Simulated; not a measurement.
Reactions of CH7BGe (`[BH2][GeH2][CH3]`).

Computed with an electronic-structure code on PBE0-D4/def2-TZVP structures; ΔE is electronic, products minus reactants. CCSD(T)/CBS is the MP2 limit (def2-TZVPP, def2-QZVPP) plus CCSD(T) − MP2 in def2-TZVPP, frozen cores. This one scheme is used for every species. Functionals use def2-TZVPP. B3LYP here is the variant with VWN-RPA as its local correlation; programs differ in this. Open shells (•) are unrestricted, without spin–orbit coupling. For Br, Ge outer-core shells are correlated without core-valence functions, which leaves a few kJ/mol of doubt a bond. Scalar relativity is left out up to krypton. Each species was taken in one conformer, which may not be the lowest.

| reaction | B3LYP-D4 (kJ/mol) | CCSD(T)/CBS(def2) (kJ/mol) |
| --- | --- | --- |
| `[BH2][GeH2][CH3]` + `Br[SiH]1C=N1` → `[BH2][GeH2][Br]` + `C[SiH]1C=N1` | -17 | -9 |
| `[BH2][GeH2][CH3]` → BH₃ + `[CH3][GeH]` | 138 | 156 |
| `[BH2][GeH2][CH3]` + `[F][Ge]([F])([F])[SiH3]` → `[BH2][GeH2][F]` + `[CH3][Ge]([F])([F])[SiH3]` | -2 | 2 |
| `[BH2][GeH2][CH3]` → `C[BH][GeH3]` | -31 | -25 |
| `[BH2][GeH2][CH3]` + `Cl[SiH2]BBr` → `[CH3][GeH2][SiH2]Cl` + `BBBr` | -47 | -38 |
| `[BH2][GeH2][CH3]` + `BO[CH2][AlH2]` → `[CH3][GeH2][CH2][AlH2]` + `BOB` | -223 | -236 |
| `[BH2][GeH2][CH3]` + `CCC(C)=O` → `BCC(C)=O` + `[CH3][GeH2][CH3]` | -51 | -49 |
| `[BH2][GeH2][CH3]` + H₂O → `[BH2][GeH2][OH]` + CH₄ | -48 | -37 |
| `[BH2][GeH2][CH3]` + `F[BH][AlH2]` → `[BH2][GeH]([CH3])[F]` + `[BH2][AlH2]` | 66 | 66 |
| `[BH2][GeH2][CH3]` → `[BH2]`• + `[CH3][GeH2]`• | 342 | 363 |

Largest T1 diagnostic: 0.014, for `C[SiH]1C=N1`.

Wall times of runs on species here (3 to 13 atoms): PBE0-D4/def2-TZVPP single point (27 runs), 0.2 to 5.5 s each; PBE0-D4/def2-TZVP vibrational analysis (23 runs), 0.8 s to 4.2 min each. They ran on 2 to 4 threads of various AMD EPYC, Arm Neoverse and Intel Xeon processors (where recorded). Some hosts were shared, and the program was a development build.
